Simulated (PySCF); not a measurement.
A geometry optimisation, step by step.

Species: WCp(NO)2Me, C6H8N2O2W (singlet state).
Bonds: W1–C2, W1–C3, W1–C4, W1–C5, W1–C6, W1–N12, W1–N14, W1–C16, C2–C3, C2–C6, C3–C4, C4–C5, C5–C6, N12–O13, N14–O15. Hydrogens: H7 on C2; H8 on C3; H9 on C4; H10 on C5; H11 on C6; H17, H18, H19 on C16.

Method: PBE0-D3(BJ)/def2-SVP geometry optimisation, gas phase, def2 core potentials past Kr in PySCF; density fitting, grid level 1; the optimiser is geomeTRIC in internal coordinates, started from a GFN2-xTB structure with every atom displaced at random (about 0.03 Å). 10 of its 20 geometries are shown. The frame can shift and turn from step to step; on so coarse a grid that alone can change the energy by a few meV, and forces under 0.02 eV/Å are noise.

Step 0: E = -15224.8431 eV, largest atomic force 7.369 eV/Å
```
atom  x, y, z in Å  |  force x, y, z in eV/Å
W1      0.261    0.250   -0.515   -4.547   2.488  -0.880
C2      0.251    1.336    1.591   -0.555   1.615   0.349
C3      1.228    0.365    1.530    6.778   2.169   1.912
C4      0.777   -0.894    1.387   -5.851  -1.319   0.245
C5     -0.736   -0.723    1.344    2.038   1.324   0.901
C6     -0.995    0.699    1.457   -0.521  -2.167   0.908
H7      0.433    2.392    1.829   -0.097  -0.229  -0.404
H8      2.386    0.563    1.738   -2.575  -0.154  -0.697
H9      1.171   -1.840    1.565    1.306  -1.616  -0.024
H10    -1.483   -1.492    1.440   -0.242  -0.428  -0.429
H11    -1.982    1.131    1.648    0.122   0.052  -0.486
N12     1.605    0.236   -1.633   -0.965  -0.195   0.795
O13     2.445    0.264   -2.386    3.832   0.039  -3.119
N14    -0.578    1.527   -1.624    2.029  -1.912   1.384
O15    -0.984    2.316   -2.351   -0.864   1.162  -0.658
C16    -0.818   -1.278   -1.586   -0.004  -1.034   0.163
H17    -0.416   -2.253   -1.285    0.056  -0.371   0.058
H18    -0.733   -1.266   -2.676    0.242   0.330  -0.273
H19    -1.896   -1.341   -1.391   -0.183   0.244   0.253
```

Step 2: E = -15226.2249 eV, largest atomic force 1.181 eV/Å
```
atom  x, y, z in Å  |  force x, y, z in eV/Å
W1      0.234    0.281   -0.562    0.172   0.516  -1.048
C2      0.252    1.354    1.581    0.211  -0.324   0.061
C3      1.292    0.377    1.566   -0.611  -0.281   0.035
C4      0.683   -0.912    1.447    0.062  -0.093   0.512
C5     -0.719   -0.709    1.395   -0.357  -0.211   0.429
C6     -0.998    0.672    1.484    0.210   0.023   0.244
H7      0.403    2.423    1.719   -0.048   0.079  -0.153
H8      2.347    0.568    1.679    0.412   0.123  -0.052
H9      1.131   -1.906    1.551    0.199   0.325  -0.286
H10    -1.466   -1.501    1.403    0.010   0.004  -0.233
H11    -1.989    1.115    1.576    0.011   0.062  -0.241
N12     1.647    0.255   -1.738   -0.185  -0.189   0.354
O13     2.558    0.272   -2.469   -0.046   0.027   0.113
N14    -0.527    1.557   -1.616    0.050  -0.042   0.087
O15    -1.009    2.423   -2.230   -0.070   0.116   0.036
C16    -0.831   -1.342   -1.539   -0.004  -0.280   0.140
H17    -0.423   -2.327   -1.246   -0.017   0.084  -0.020
H18    -0.743   -1.263   -2.634   -0.028   0.026   0.062
H19    -1.905   -1.345   -1.282    0.029   0.035  -0.041
```

Step 4: E = -15226.3410 eV, largest atomic force 0.360 eV/Å
```
atom  x, y, z in Å  |  force x, y, z in eV/Å
W1      0.216    0.293   -0.587   -0.204   0.036   0.031
C2      0.262    1.338    1.551   -0.015   0.067  -0.001
C3      1.291    0.361    1.550   -0.080  -0.094  -0.115
C4      0.681   -0.926    1.457    0.129   0.326   0.083
C5     -0.726   -0.724    1.419   -0.065  -0.131  -0.074
C6     -0.993    0.664    1.476    0.101  -0.044   0.068
H7      0.403    2.417    1.613    0.012  -0.007   0.002
H8      2.359    0.565    1.607    0.046  -0.014   0.006
H9      1.208   -1.879    1.451   -0.059  -0.033  -0.041
H10    -1.471   -1.514    1.343   -0.021   0.006  -0.008
H11    -1.972    1.140    1.474   -0.006  -0.043  -0.017
N12     1.655    0.241   -1.701    0.214   0.018  -0.152
O13     2.623    0.252   -2.359   -0.095  -0.028   0.135
N14    -0.557    1.606   -1.588   -0.028   0.052   0.025
O15    -1.070    2.522   -2.107    0.096  -0.124   0.064
C16    -0.849   -1.369   -1.499   -0.006   0.104   0.036
H17    -0.425   -2.340   -1.196    0.011  -0.020   0.003
H18    -0.783   -1.293   -2.593   -0.014  -0.045  -0.027
H19    -1.916   -1.359   -1.224   -0.016  -0.026  -0.017
```

Step 6: E = -15226.3511 eV, largest atomic force 0.142 eV/Å
```
atom  x, y, z in Å  |  force x, y, z in eV/Å
W1      0.205    0.297   -0.589   -0.090  -0.026  -0.017
C2      0.257    1.341    1.545   -0.053   0.032  -0.009
C3      1.290    0.369    1.530    0.107   0.077  -0.018
C4      0.689   -0.915    1.446   -0.035  -0.085  -0.011
C5     -0.722   -0.732    1.412    0.080   0.006  -0.028
C6     -0.993    0.655    1.481    0.013   0.017  -0.015
H7      0.393    2.420    1.604   -0.005   0.003   0.015
H8      2.361    0.572    1.576   -0.029   0.002   0.011
H9      1.215   -1.868    1.418   -0.009  -0.023  -0.006
H10    -1.464   -1.523    1.326   -0.001  -0.007   0.022
H11    -1.978    1.121    1.477   -0.005  -0.011   0.006
N12     1.670    0.243   -1.677   -0.106  -0.021   0.093
O13     2.667    0.240   -2.285    0.071   0.001  -0.023
N14    -0.561    1.616   -1.583    0.077  -0.024   0.003
O15    -1.060    2.539   -2.096   -0.028   0.042  -0.020
C16    -0.863   -1.367   -1.496    0.001   0.004  -0.020
H17    -0.432   -2.334   -1.187   -0.005  -0.001   0.004
H18    -0.804   -1.313   -2.593    0.014   0.009   0.006
H19    -1.931   -1.369   -1.224    0.003   0.007   0.008
```

Step 8: E = -15226.3557 eV, largest atomic force 0.099 eV/Å
```
atom  x, y, z in Å  |  force x, y, z in eV/Å
W1      0.189    0.298   -0.591   -0.075   0.057  -0.030
C2      0.240    1.343    1.541    0.055  -0.037  -0.006
C3      1.288    0.383    1.513   -0.007   0.039   0.034
C4      0.699   -0.910    1.434   -0.016  -0.082  -0.040
C5     -0.712   -0.741    1.406   -0.009  -0.004   0.014
C6     -1.001    0.642    1.483   -0.009   0.001  -0.025
H7      0.366    2.423    1.604   -0.013   0.005   0.002
H8      2.356    0.595    1.554   -0.021   0.021   0.002
H9      1.224   -1.863    1.389    0.030   0.037   0.020
H10    -1.447   -1.540    1.328    0.009  -0.007   0.008
H11    -1.993    1.092    1.483    0.003   0.009   0.017
N12     1.683    0.235   -1.633   -0.034  -0.048   0.035
O13     2.716    0.222   -2.181    0.032   0.016  -0.028
N14    -0.553    1.626   -1.595    0.056  -0.018   0.011
O15    -1.035    2.556   -2.113   -0.008   0.010  -0.008
C16    -0.876   -1.362   -1.505    0.003  -0.041  -0.013
H17    -0.451   -2.332   -1.192   -0.007   0.011   0.001
H18    -0.810   -1.311   -2.602    0.007   0.017   0.007
H19    -1.946   -1.364   -1.239    0.004   0.015   0.000
```

Step 11: E = -15226.3589 eV, largest atomic force 0.056 eV/Å
```
atom  x, y, z in Å  |  force x, y, z in eV/Å
W1      0.181    0.297   -0.590    0.047  -0.008   0.021
C2      0.207    1.338    1.545   -0.025   0.027   0.009
C3      1.270    0.399    1.522   -0.010  -0.029   0.003
C4      0.706   -0.906    1.434    0.013   0.055   0.001
C5     -0.707   -0.762    1.404    0.002  -0.010   0.009
C6     -1.022    0.617    1.480   -0.001  -0.025   0.000
H7      0.311    2.420    1.615   -0.004   0.000  -0.007
H8      2.332    0.638    1.569    0.000  -0.008  -0.009
H9      1.258   -1.844    1.396    0.003  -0.010   0.006
H10    -1.426   -1.576    1.332    0.001  -0.001  -0.016
H11    -2.021    1.050    1.490   -0.002  -0.008  -0.005
N12     1.696    0.224   -1.598    0.039  -0.004  -0.037
O13     2.746    0.216   -2.114   -0.041  -0.007   0.018
N14    -0.522    1.631   -1.613   -0.017   0.034   0.000
O15    -0.979    2.564   -2.150    0.011  -0.015   0.004
C16    -0.878   -1.354   -1.527   -0.017   0.037   0.014
H17    -0.470   -2.329   -1.213    0.005  -0.006   0.001
H18    -0.791   -1.289   -2.621   -0.002  -0.014  -0.006
H19    -1.952   -1.340   -1.277   -0.003  -0.008  -0.006
```

Step 13: E = -15226.3613 eV, largest atomic force 0.096 eV/Å
```
atom  x, y, z in Å  |  force x, y, z in eV/Å
W1      0.185    0.302   -0.584    0.094  -0.020  -0.007
C2      0.153    1.331    1.556   -0.073   0.020   0.000
C3      1.243    0.423    1.543    0.006   0.043  -0.022
C4      0.719   -0.897    1.441    0.009   0.002   0.026
C5     -0.698   -0.796    1.392    0.026   0.001  -0.003
C6     -1.054    0.573    1.469    0.022   0.002   0.024
H7      0.222    2.415    1.629    0.011   0.001   0.004
H8      2.298    0.692    1.601   -0.001  -0.012   0.006
H9      1.305   -1.814    1.416   -0.029  -0.027  -0.019
H10    -1.391   -1.629    1.301    0.002  -0.004  -0.002
H11    -2.064    0.980    1.473   -0.006  -0.018  -0.021
N12     1.713    0.224   -1.574   -0.056  -0.001   0.022
O13     2.767    0.215   -2.079    0.034  -0.011  -0.017
N14    -0.487    1.645   -1.617   -0.004  -0.009   0.009
O15    -0.917    2.582   -2.168   -0.018   0.025  -0.004
C16    -0.870   -1.339   -1.543   -0.030   0.023  -0.004
H17    -0.475   -2.318   -1.222    0.003  -0.005  -0.002
H18    -0.764   -1.278   -2.636    0.007  -0.003   0.002
H19    -1.949   -1.318   -1.314    0.004  -0.007   0.009
```

Step 15: E = -15226.3634 eV, largest atomic force 0.071 eV/Å
```
atom  x, y, z in Å  |  force x, y, z in eV/Å
W1      0.199    0.311   -0.575    0.058  -0.007  -0.040
C2      0.064    1.319    1.568   -0.014  -0.003  -0.015
C3      1.200    0.466    1.574   -0.012   0.050  -0.026
C4      0.743   -0.878    1.452   -0.016  -0.034   0.036
C5     -0.674   -0.846    1.370    0.011   0.013  -0.022
C6     -1.100    0.504    1.446    0.017   0.005   0.029
H7      0.078    2.405    1.646    0.010   0.002   0.015
H8      2.239    0.782    1.654   -0.008   0.009   0.021
H9      1.371   -1.768    1.439   -0.019  -0.004  -0.028
H10    -1.324   -1.711    1.248    0.005  -0.007   0.024
H11    -2.130    0.857    1.424   -0.003  -0.011  -0.015
N12     1.740    0.229   -1.546   -0.055  -0.017   0.042
O13     2.800    0.208   -2.038    0.048   0.002  -0.028
N14    -0.445    1.668   -1.607    0.007  -0.025   0.006
O15    -0.855    2.613   -2.161   -0.026   0.026   0.002
C16    -0.849   -1.317   -1.564   -0.015  -0.023  -0.013
H17    -0.469   -2.299   -1.235    0.002   0.005  -0.007
H18    -0.717   -1.260   -2.654    0.003   0.017   0.006
H19    -1.933   -1.290   -1.360    0.007   0.003   0.013
```

Step 17: E = -15226.3641 eV, largest atomic force 0.033 eV/Å
```
atom  x, y, z in Å  |  force x, y, z in eV/Å
W1      0.214    0.314   -0.572   -0.011  -0.009   0.005
C2      0.012    1.312    1.572    0.028   0.015  -0.010
C3      1.173    0.495    1.592   -0.004  -0.020  -0.008
C4      0.759   -0.863    1.462   -0.020  -0.013   0.014
C5     -0.656   -0.874    1.358   -0.004   0.004  -0.024
C6     -1.124    0.462    1.431   -0.007  -0.006  -0.004
H7     -0.005    2.398    1.656   -0.008   0.000   0.006
H8      2.201    0.841    1.694   -0.004   0.014   0.009
H9      1.408   -1.738    1.449    0.013   0.013  -0.004
H10    -1.277   -1.757    1.226    0.003  -0.003   0.015
H11    -2.165    0.781    1.385    0.002   0.005   0.006
N12     1.757    0.234   -1.539    0.027  -0.005  -0.009
O13     2.815    0.208   -2.035   -0.016   0.007   0.008
N14    -0.438    1.677   -1.591    0.004   0.005  -0.006
O15    -0.863    2.627   -2.124   -0.003  -0.009   0.007
C16    -0.827   -1.309   -1.578    0.005  -0.012   0.001
H17    -0.451   -2.294   -1.255    0.005   0.003  -0.007
H18    -0.685   -1.240   -2.666   -0.012   0.010  -0.002
H19    -1.912   -1.280   -1.379    0.001  -0.001   0.002
```

Step 19: E = -15226.3641 eV, largest atomic force 0.020 eV/Å
```
atom  x, y, z in Å  |  force x, y, z in eV/Å
W1      0.217    0.313   -0.572   -0.007  -0.015   0.012
C2     -0.003    1.309    1.572   -0.001   0.004   0.000
C3      1.166    0.503    1.597   -0.003  -0.016   0.004
C4      0.766   -0.859    1.464    0.000   0.012  -0.001
C5     -0.648   -0.883    1.354    0.001  -0.001  -0.001
C6     -1.130    0.448    1.427    0.000   0.001  -0.010
H7     -0.032    2.394    1.661   -0.006   0.000  -0.003
H8      2.188    0.864    1.708    0.003  -0.002  -0.004
H9      1.426   -1.725    1.451    0.006   0.001   0.004
H10    -1.260   -1.775    1.226   -0.001   0.001  -0.004
H11    -2.174    0.756    1.378    0.001   0.003   0.005
N12     1.762    0.242   -1.536    0.012   0.009  -0.010
O13     2.821    0.224   -2.032   -0.009   0.002   0.008
N14    -0.445    1.675   -1.586    0.000   0.006   0.000
O15    -0.881    2.625   -2.111    0.004  -0.005  -0.002
C16    -0.817   -1.309   -1.586    0.000   0.011   0.004
H17    -0.435   -2.295   -1.274    0.007  -0.002  -0.005
H18    -0.680   -1.228   -2.674   -0.008   0.000  -0.003
H19    -1.901   -1.286   -1.383    0.000  -0.008   0.004
```

Problem. Summarise the path.

Solution. The energy falls by 35.08 kcal/mol from step 0 to step 19; nine tenths of that is first reached at step 2. It never rises by more than 0.2 meV. The largest force goes from 7.369 to 0.020 eV/Å. Among the bonds W1–C4 changes most, from 2.278 to 2.413 Å; the atoms move by 0.241 Å rms after alignment.

What follows is the cost of the whole optimisation. On Arm Neoverse V2, one thread, on a shared host, this took 10 min wall and 1.1 GiB of memory at its peak.
